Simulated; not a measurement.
Np4+, 89 electrons, occupied as [Xe] 4f14 5d10 5f3 6s1.5 6p6 7s0.5 (fractional occupations, a model configuration). Method: scalar-relativistic Kohn-Sham, PBEsol, spin-polarised, spherical densities, finite nucleus; open shells are filled with parallel spins first (spin-orbit coupling, left out, can overturn this in heavy ions); Fermi nuclear charge, rms radius 5.7436 fm; computed with a radial shooting solver on a logarithmic mesh with Libxc functionals.

X-ray form factor f0, the Fourier transform of the density (f0(0) = 89):

sin(theta)/lambda (1/angstrom),f0 (electrons)
0.05,88.093
0.1,85.582
0.15,81.969
0.2,77.807
0.25,73.532
0.3,69.414
0.4,62.091
0.5,55.994
0.6,50.809
0.8,42.345
1,35.870
1.25,29.661
1.5,24.727
2,17.903

Timing: the run behind this took 0.36 s (wall time) on one thread (processor not recorded).
